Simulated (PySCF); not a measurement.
Isomers of C6H6O2, mass 110.037 u with the commonest isotopes. Level of theory: PBE0/pcSseg-1 in PySCF (dipole) on a GFN2-xTB geometry, gas phase. One conformer each, none proved a minimum here; rigid rotors.

Question: Order these by rotational constant C, largest first.
A. `[CH3:1][CH2:2][C:3]#[C:4][C:5](=[O:6])[CH:7]=[O:8]` with C4–C5–C7–O8 0°
B. `[CH3:1][C:2](=[O:3])[c:4]1[cH:5][cH:6][o:7][cH:8]1` with C1–C2–C4–C5 0°
C. `[CH3:1][C:2](=[O:3])[c:4]1[cH:5][cH:6][cH:7][o:8]1` with C1–C2–C4–C5 180°

Answer: C (1246 MHz), B (1197 MHz), A (850.2 MHz).

Question: Order these by rotational constant B, smallest first.
A. `[CH3:1][CH2:2][C:3]#[C:4][C:5](=[O:6])[CH:7]=[O:8]` with C4–C5–C7–O8 0°
B. `[CH3:1][C:2](=[O:3])[c:4]1[cH:5][cH:6][o:7][cH:8]1` with C1–C2–C4–C5 0°
C. `[CH3:1][C:2](=[O:3])[c:4]1[cH:5][cH:6][cH:7][o:8]1` with C1–C2–C4–C5 180°
D. `[OH:1][c:2]1[cH:3][cH:4][cH:5][c:6]([OH:7])[cH:8]1` with H–O1–C2–C3 0°, C5–C6–O7–H 0° (resorcinol)

Answer: A (1091 MHz), B (1562 MHz), C (1657 MHz), D (1836 MHz).

Question: Order these by rotational constant A, smallest first.
A. `[CH3:1][C:2](=[O:3])[c:4]1[cH:5][cH:6][cH:7][o:8]1` with C1–C2–C4–C5 180°
B. `[CH3:1][CH2:2][C:3]#[C:4][C:5](=[O:6])[CH:7]=[O:8]` with C4–C5–C7–O8 0°
C. `[OH:1][c:2]1[cH:3][cH:4][cH:5][c:6]([OH:7])[cH:8]1` with H–O1–C2–C3 0°, C5–C6–O7–H 0° (resorcinol)

Answer: B (3675 MHz), C (3830 MHz), A (4880 MHz).

```tsv
SMILES	point group	Ia (u·Å²)	Ib (u·Å²)	Ic (u·Å²)	κ	μa (D)	μb (D)	μc (D)
CC(=O)c1ccco1	Cs	103.56	305.06	405.50	-0.77	2.81	1.88	0.00
Oc1cccc(O)c1	C2v	131.95	275.34	407.28	-0.54	0.00	2.35	0.01
CC(=O)c1ccoc1	Cs	101.91	323.47	422.24	-0.81	1.65	2.73	0.00
CCC#CC(=O)C=O	Cs	137.50	463.18	594.41	-0.83	2.87	0.14	0.00
```

Time and hardware: 4 timed runs behind this (PBE0/pcSseg-1 NMR shielding; inputs of 14 atoms) took 22 to 78 s of wall time each, on one thread of Intel Xeon at 2.5 GHz (where recorded). Some hosts were shared with other jobs, which can slow a run.
